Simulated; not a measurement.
Ac XI, configuration [Xe] 4f14 5d10 6s1. All-electron calculation, scalar-relativistic Kohn-Sham, BLYP, spin-polarised, spherical densities, finite nucleus; open shells are filled with parallel spins first (spin-orbit coupling, left out, can overturn this in heavy ions); Fermi nuclear charge, rms radius 5.6697 fm. Program: a radial shooting solver on a logarithmic mesh with Libxc functionals.

Unscreened Slater integrals over Kohn-Sham orbitals (hartree). They are taken over the spin-up orbitals.

integral,value
"F0(6s,6s)",0.62155
"F0(6s,5d)",0.71824
"G2(6s,5d)",0.13453
"F0(6s,5p)",0.74137
"G1(6s,5p)",0.072068
"F0(6s,5s)",0.75578
"G0(6s,5s)",0.044089
"F0(5d,5d)",0.96027
"F2(5d,5d)",0.51228
"F4(5d,5d)",0.34942
"F0(5d,5p)",1.0306
"F2(5d,5p)",0.54032
"G1(5d,5p)",0.67245
"G3(5d,5p)",0.42454
"F0(5d,5s)",1.0734
"G2(5d,5s)",0.47074
"F0(5p,5p)",1.1242
"F2(5p,5p)",0.60819
"F0(5p,5s)",1.1849
"G1(5p,5s)",0.78928
"F0(5s,5s)",1.2610

Cost: the calculation behind this took 0.59 s of wall time on one thread (processor not recorded).
